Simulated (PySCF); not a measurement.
Heavy-atom effects in InMe2(malonaldehydate), C$_{5}$H$_{9}$InO$_{2}$

Geometry (Å), atoms numbered from 1 in this order:
```xyz
17

In    0.8472   -0.0222    0.6127
C     0.2401   -0.0571    2.6701
H    -0.8478    0.0882    2.7239
H     0.7366    0.7380    3.2438
H     0.4935   -1.0269    3.1224
C     2.6027   -0.0492   -0.6199
H     2.2993   -0.1594   -1.6706
H     3.2608   -0.8863   -0.3470
H     3.1632    0.8901   -0.5075
O    -0.4380    1.5104   -0.3178
C    -1.4457    1.3015   -1.0430
C    -1.9976    0.0741   -1.4335
C    -1.5109   -1.1890   -1.0693
O    -0.5173   -1.4657   -0.3483
H    -1.9607    2.2094   -1.4185
H    -2.8816    0.1041   -2.0719
H    -2.0724   -2.0602   -1.4654
```

Method: GIAO shieldings at PBE0/pcSseg-1 (x2c-TZVPall-2c with s functions decontracted on In), isolated molecule, Gaussian nuclear model, structure from PBE0-D3(BJ)/def2-SVP; PySCF integrals, density fitting.

Equivalent atoms are averaged.

Isotropic shieldings, spin-free X2C:
```csv
atoms,σ (ppm)
In1,2950
O10/O14,-21.5
C2/C6,193.9
C11/C13,-4.8
C12,78.1
H3/H4/H5/H7/H8/H9,31.26
H15/H17,23.12
H16,26.20
```

Question: Give the shieldings of the two-component calculation and the changes.

Answer: 
```json
{"atoms": "In1", "place against the nearest atom past Zn": "itself", "spin change": "+776", "σ, full (ppm)": "3725"}
{"atoms": "O10/O14", "place against the nearest atom past Zn": "bonded", "spin change": "+1.7", "σ, full (ppm)": "-19.8"}
{"atoms": "C2/C6", "place against the nearest atom past Zn": "bonded", "spin change": "-4.9", "σ, full (ppm)": "188.9"}
{"atoms": "C11/C13", "place against the nearest atom past Zn": "2 bonds away", "spin change": "+1.1", "σ, full (ppm)": "-3.7"}
{"atoms": "C12", "place against the nearest atom past Zn": "3 bonds away", "spin change": "-0.8", "σ, full (ppm)": "77.2"}
{"atoms": "H3/H4/H5/H7/H8/H9", "place against the nearest atom past Zn": "2 bonds away", "spin change": "-0.05", "σ, full (ppm)": "31.21"}
{"atoms": "H15/H17", "place against the nearest atom past Zn": "3 bonds away", "spin change": "-0.01", "σ, full (ppm)": "23.11"}
{"atoms": "H16", "place against the nearest atom past Zn": "4 bonds away", "spin change": "-0.01", "σ, full (ppm)": "26.19"}
```

Spin change: spin–orbit X2C less spin-free X2C; at a heavy nucleus it also holds the spin-dependent field terms, which shield all compounds of the element alike (a few ppm at F already). Among H and C the largest spin change is at C2/C6 (bonded): deshielded by 4.9 ppm, so its chemical shift rises against a spin-free estimate.

Question: How much does spin–orbit coupling lower the total energy, and what happens to the HOMO–LUMO gap?

Answer: With screened-nuclear spin–orbit coupling the energy falls by 19.7 eV, nearly all of it in the cores of the heavy atoms; the gap stays at 5.27 eV.

Of two timed runs behind this (inputs of 17 atoms), the shorter took 1.8 min of wall time and the longer 5.1 min, on one thread of Arm Neoverse V1. The hosts were shared with other jobs, which can slow a run.
